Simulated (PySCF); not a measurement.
Isomers of C4H15NOSi2, mass 149.069 u with the commonest isotopes. Theory: PBE0/pcSseg-1 in PySCF (dipole) on a GFN2-xTB geometry, gas phase. One conformer each, none proved a minimum here; rigid rotors.

Task: Order these by out-of-plane moment Σ m c² = (Ia + Ib − Ic)/2, largest first.
A. `[CH3:1][C:2]([CH3:3])([CH2:4][NH2:5])[SiH2:6][O:7][SiH3:8]` with C1–C2–C4–N5 174°, C2–C4–N5–H 56° and -64°, C1–C2–Si6–O7 55°, C2–Si6–O7–Si8 30°
B. `[CH3:1][CH:2]([CH3:3])[Si@@:4]([CH3:5])([OH:6])[SiH2:7][NH2:8]` with C1–C2–Si4–C5 78°, C2–Si4–O6–H -63°, C2–Si4–Si7–N8 86°, Si4–Si7–N8–H 174° and -48°
C. `[CH3:1][SiH2:2][O:3][Si@H:4]([CH3:5])[N:6]([CH3:7])[CH3:8]` with C1–Si2–O3–Si4 55°, Si2–O3–Si4–C5 45°, O3–Si4–N6–C7 -42°
D. `[CH3:1][CH2:2][NH:3][SiH2:4][C@@H:5]([CH3:6])[O:7][SiH3:8]` with C1–C2–N3–Si4 148°, C2–N3–Si4–C5 180°, N3–Si4–C5–C6 -179°, Si4–C5–O7–Si8 177°

Result: B (99.81 u·Å²), A (70.09 u·Å²), C (66.59 u·Å²), D (27.63 u·Å²).

Task: Order these by radius of gyration √(Σ m r²/M), smallest first.
A. `[CH3:1][CH2:2][NH:3][SiH2:4][C@@H:5]([CH3:6])[O:7][SiH3:8]` with C1–C2–N3–Si4 148°, C2–N3–Si4–C5 180°, N3–Si4–C5–C6 -179°, Si4–C5–O7–Si8 177°
B. `[CH3:1][CH:2]([CH3:3])[Si@@:4]([CH3:5])([OH:6])[SiH2:7][NH2:8]` with C1–C2–Si4–C5 78°, C2–Si4–O6–H -63°, C2–Si4–Si7–N8 86°, Si4–Si7–N8–H 174° and -48°
C. `[CH3:1][C:2]([CH3:3])([CH2:4][NH2:5])[SiH2:6][O:7][SiH3:8]` with C1–C2–C4–N5 174°, C2–C4–N5–H 56° and -64°, C1–C2–Si6–O7 55°, C2–Si6–O7–Si8 30°
D. `[CH3:1][SiH2:2][O:3][Si@H:4]([CH3:5])[N:6]([CH3:7])[CH3:8]` with C1–Si2–O3–Si4 55°, Si2–O3–Si4–C5 45°, O3–Si4–N6–C7 -42°

Result: B (2.200 Å), D (2.234 Å), C (2.313 Å), A (2.578 Å).

Task: Order these by rotational constant B, smallest first.
A. `[CH3:1][SiH2:2][O:3][Si@H:4]([CH3:5])[N:6]([CH3:7])[CH3:8]` with C1–Si2–O3–Si4 55°, Si2–O3–Si4–C5 45°, O3–Si4–N6–C7 -42°
B. `[CH3:1][C:2]([CH3:3])([CH2:4][NH2:5])[SiH2:6][O:7][SiH3:8]` with C1–C2–C4–N5 174°, C2–C4–N5–H 56° and -64°, C1–C2–Si6–O7 55°, C2–Si6–O7–Si8 30°
C. `[CH3:1][CH:2]([CH3:3])[Si@@:4]([CH3:5])([OH:6])[SiH2:7][NH2:8]` with C1–C2–Si4–C5 78°, C2–Si4–O6–H -63°, C2–Si4–Si7–N8 86°, Si4–Si7–N8–H 174° and -48°
D. `[CH3:1][CH2:2][NH:3][SiH2:4][C@@H:5]([CH3:6])[O:7][SiH3:8]` with C1–C2–N3–Si4 148°, C2–N3–Si4–C5 180°, N3–Si4–C5–C6 -179°, Si4–C5–O7–Si8 177°

Result: D (641.9 MHz), B (755.2 MHz), A (931.9 MHz), C (959.9 MHz).

```json
{"SMILES": "CC(C)(CN)[SiH2]O[SiH3]", "point group": "C1", "Ia (u·Å²)": "198.17", "Ib (u·Å²)": "669.22", "Ic (u·Å²)": "727.20", "κ": "-0.94", "μa (D)": "0.93", "μb (D)": "0.75", "μc (D)": "0.56"}
{"SMILES": "CC(C)[Si@@](C)(O)[SiH2]N", "point group": "C1", "Ia (u·Å²)": "295.01", "Ib (u·Å²)": "526.50", "Ic (u·Å²)": "621.88", "κ": "-0.67", "μa (D)": "1.40", "μb (D)": "1.02", "μc (D)": "0.74"}
{"SMILES": "CCN[SiH2][C@@H](C)O[SiH3]", "point group": "C1", "Ia (u·Å²)": "230.92", "Ib (u·Å²)": "787.36", "Ic (u·Å²)": "963.02", "κ": "-0.86", "μa (D)": "0.04", "μb (D)": "0.07", "μc (D)": "0.50"}
{"SMILES": "C[SiH2]O[Si@H](C)N(C)C", "point group": "C1", "Ia (u·Å²)": "268.42", "Ib (u·Å²)": "542.33", "Ic (u·Å²)": "677.57", "κ": "-0.67", "μa (D)": "0.72", "μb (D)": "0.77", "μc (D)": "1.11"}
```

Time and hardware: 4 timed runs behind this (PBE0/pcSseg-1 NMR shielding; inputs of 23 atoms) took 81 s to 1.9 min of wall time each, on one thread of Arm Neoverse N1 or Intel Xeon at 2.5 GHz. The hosts were shared with other jobs.
